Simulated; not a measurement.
Fr, configuration [Rn] 7s1 (the NIST ground configuration).

All-electron calculation, Dirac Kohn-Sham, BLYP, spin-unpolarised, spherical densities, finite nucleus; Fermi nuclear charge, rms radius 5.6951 fm. Program: a radial shooting solver on a logarithmic mesh with Libxc functionals.

Energy parts (Ry):
| part | energy |
|---|---|
| total | -48639.1496 |
| kinetic | 57905.6511 |
| electron-nucleus | -124117.9857 |
| Hartree | 18441.2496 |
| exchange-correlation | -868.0647 |

Orbitals (lengths in bohr, moments of r in powers of bohr; <r^-3> diverges for s and p1/2):
| orbital | occ. | eigenvalue (Ry) | <r^-3> | <r> | <r^2> | <1/r> | small-component weight |
|---|---|---|---|---|---|---|---|
| 1s1/2 | 2 | -7431.385 | - | 0.01480 | 0.0003058 | 111.3 | 1.12e-01 |
| 2s1/2 | 2 | -1358.234 | - | 0.06149 | 0.004546 | 27.82 | 2.61e-02 |
| 2p1/2 | 2 | -1308.212 | - | 0.05011 | 0.003164 | 27.79 | 2.62e-02 |
| 2p3/2 | 4 | -1094.368 | 28880 | 0.05966 | 0.004337 | 21.37 | 2.26e-02 |
| 3s1/2 | 2 | -334.9406 | - | 0.1599 | 0.02940 | 10.17 | 8.87e-03 |
| 3p1/2 | 2 | -312.0339 | - | 0.1506 | 0.02654 | 10.09 | 8.83e-03 |
| 3p3/2 | 4 | -263.5143 | 6991 | 0.1679 | 0.03276 | 8.398 | 7.78e-03 |
| 3d3/2 | 4 | -226.1425 | 1236 | 0.1453 | 0.02477 | 8.301 | 7.67e-03 |
| 3d5/2 | 6 | -216.0295 | 980.9 | 0.1505 | 0.02644 | 7.941 | 7.40e-03 |
| 4s1/2 | 2 | -80.96940 | - | 0.3501 | 0.1385 | 4.345 | 3.14e-03 |
| 4p1/2 | 2 | -70.79712 | - | 0.3495 | 0.1392 | 4.237 | 3.04e-03 |
| 4p3/2 | 4 | -58.52112 | 1782 | 0.3850 | 0.1684 | 3.654 | 2.64e-03 |
| 4d3/2 | 4 | -42.01506 | 291.1 | 0.3850 | 0.1710 | 3.467 | 2.43e-03 |
| 4d5/2 | 6 | -39.73092 | 225.2 | 0.3960 | 0.1807 | 3.340 | 2.33e-03 |
| 4f5/2 | 6 | -18.15048 | 52.91 | 0.3945 | 0.1839 | 3.043 | 1.98e-03 |
| 4f7/2 | 8 | -17.59040 | 49.85 | 0.4002 | 0.1892 | 2.996 | 1.94e-03 |
| 5s1/2 | 2 | -16.18818 | - | 0.7506 | 0.6304 | 1.874 | 9.33e-04 |
| 5p1/2 | 2 | -12.44614 | - | 0.7891 | 0.7001 | 1.759 | 8.43e-04 |
| 5p3/2 | 4 | -9.81221 | 379.3 | 0.8720 | 0.8548 | 1.546 | 7.11e-04 |
| 5d3/2 | 4 | -4.40405 | 47.48 | 1.017 | 1.181 | 1.300 | 5.23e-04 |
| 5d5/2 | 6 | -4.03899 | 36.08 | 1.050 | 1.260 | 1.253 | 4.94e-04 |
| 6s1/2 | 2 | -2.05900 | - | 1.766 | 3.500 | 0.7425 | 1.92e-04 |
| 6p1/2 | 2 | -1.12704 | - | 2.057 | 4.804 | 0.6313 | 1.40e-04 |
| 6p3/2 | 4 | -0.79202 | 45.56 | 2.362 | 6.359 | 0.5421 | 1.06e-04 |
| 7s1/2 | 1 | -0.15536 | - | 5.483 | 34.35 | 0.2278 | 1.78e-05 |

The highest occupied level is 7s1/2 at -2.114 eV. The density falls to 0.001 e/bohr^3 at r = 4.93 bohr. The electron density at the nucleus is 4.088e+06 e/bohr^3.

Time and hardware: the calculation behind this took 0.16 s on one thread (processor not recorded).
